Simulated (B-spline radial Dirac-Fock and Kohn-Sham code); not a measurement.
## M4 emission of Rn⁷⁺

System: the Rn⁷⁺ ion, configuration [Xe] 4f14 5d10 6s1.

Input of the calculation (task.json; shells as n, l, electrons):

```json
{"items": [{
  "Z": 86,
  "q": 7,
  "cfg": [[1, 0, 2], [2, 0, 2], [2, 1, 6], [3, 0, 2], [3, 1, 6], [3, 2, 10], [4, 0, 2], [4, 1, 6], [4, 2, 10], [4, 3, 14], [5, 0, 2], [5, 1, 6], [5, 2, 10], [6, 0, 1]],
  "A": 222,
  "rrms": 5.6915,
  "do": ["binding", "quiet", "decay"],
  "holes": ["K", "L1", "L2", "L3", "M1", "M2", "M3", "M4", "M5", "N1", "N2", "N3", "N4", "N5", "N6", "N7"]
}]}
```

Run with: `python xray_run.py task.json out`

Model: a relativistic independent-particle model: LDA orbitals of the hole state, radiative multipoles to third order, Auger rates from the Coulomb interaction with a continuum orbital, Dirac-Fock energies. Program: an atomic code on a B-spline grid.

```csv
line,multipole,energy (eV),width (meV),share (%)
Mζ2 (M4-N2),E1,2060.5,4.49,3.95
M4-N3,E1,2217.9,0.440,0.387
Mβ (M4-N6),E1,2785.3,108,94.7
M4-O2,E1,2855.4,0.951,0.837
M4-O3,E1,2888.3,0.0931,0.0819
```

The listed lines hold 100.0 % of the radiative rate. The radiative width is 0.114 eV in the length form and 0.115 eV in the velocity form; the two differ because the transition energies are not eigenvalue differences of the potential that gave the orbitals.
